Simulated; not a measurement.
C4H2Mg⁺, that is Mg(CCH)2 with one electron fewer. Charge 1, multiplicity 2. Geometry PBE-D4/def2-SVP, that of the neutral singlet; atoms count from 1.

```xyz
7

Mg    0.0032   -0.0032   -0.0050
C     1.0502   -1.0924    1.3450
C     1.6887   -1.7537    2.1719
H     2.2491   -2.3333    2.8959
C    -1.0467    1.0896   -1.3500
C    -1.6906    1.7542   -2.1700
H    -2.2539    2.3388   -2.8878
```

Estimate the Mulliken populations from the PBE0/def2-TZVP orbitals of the program.


```
atom  charge (e)  spin (α − β)
 Mg1        0.88         -0.02
  C2       -0.16          0.23
  C3       -0.02          0.29
  H4        0.24         -0.01
  C5       -0.16          0.23
  C6       -0.02          0.29
  H7        0.24         -0.01
```
Mulliken values and Mayer orders depend strongly on the basis.

Where does the spin sit?

Summed by element: Mg -0.02, C 1.04, H -0.02, of 1 unpaired in all. Largest on single atoms: C3 0.29, C6 0.29, C2 0.23.

And the Mayer bond orders between bonded heavy atoms (over 0.3)?

Mg1–C2 0.73 (2.03 Å); Mg1–C5 0.73 (2.03 Å); C2–C3 2.27 (1.24 Å); C5–C6 2.27 (1.24 Å).
